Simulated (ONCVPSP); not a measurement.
**Cutoff test, Cs (Z = 55), ONCV**

Cs (Z = 55), optimised norm-conserving Vanderbilt (ONCV), made with ONCVPSP 4.0.1 (LDA (Perdew-Wang 92), scalar-relativistic). Core [Kr] 4d10, reference 5s2 5p6 6s1. Waves: 5s+6s: rc 3.00 bohr, ncon 3, nbas 7, qcut 4.9 1/bohr, 2 projectors; 5p: rc 2.05 bohr, ncon 3, nbas 7, qcut 3.3 1/bohr, 3 projectors, debl 3.4 Ha; d scattering state at 0.03 Ha: rc 3.20 bohr, ncon 3, nbas 7, qcut 3 1/bohr, 1 projector; f scattering state at 0.23 Ha: rc 2.95 bohr, ncon 3, nbas 7, qcut 3.5 1/bohr, 2 projectors, debl 3.4 Ha. Local part: polynomial inside 1.75 bohr (lpopt 5, dvloc0 1 Ha). Core correction: polynomial model core, fcfact 0.4.

In the d channel the program set the typed energies aside and used 0.050 Ha.

Q: For each optimised wave give the share of its norm inside rc, the residual kinetic energy above qcut (Ha) and the cutoffs (Ha) for errors of 10, 1, 0.1 and 0.01 mHa per electron.

A:

```
         wave  norm inside rc  residual KE  10 mHa  1 mHa  0.1 mHa     0.01 mHa
           5s           0.968      2.9e-08     4.2    6.5      8.2          9.4
           6s           0.066      1.0e-08     1.4    5.2      7.3          8.8
           5p           0.536      2.4e-03     2.8   13.2     40.1         85.8
p projector 2           0.133      3.7e-02     9.3   31.8     51.9         84.3
p projector 3           0.139      8.0e-01    16.8   33.4     74.9  not reached
d projector 1           0.578      2.1e-04     2.7    3.8      5.9         17.8
f projector 1           0.327      9.4e-03     6.0   23.0     42.5         92.1
f projector 2           0.220      1.2e-01    29.4   48.5     97.3  not reached
```

The occupied waves need 13 Ha and 40 Ha for 1 and 0.1 mHa. The cutoffs count occupied waves only; projector 2 of the f channel, the hardest unoccupied one, needs 48 Ha at the loose tolerance. Note: no bound ghost flagged; GHOST(+) flagged for s at 51.2 eV.

The ONCVPSP run behind this took 9.8 s of wall time on one thread (processor not recorded). Launch command: `oncvpsp.x < Cs.dat > Cs.out`.
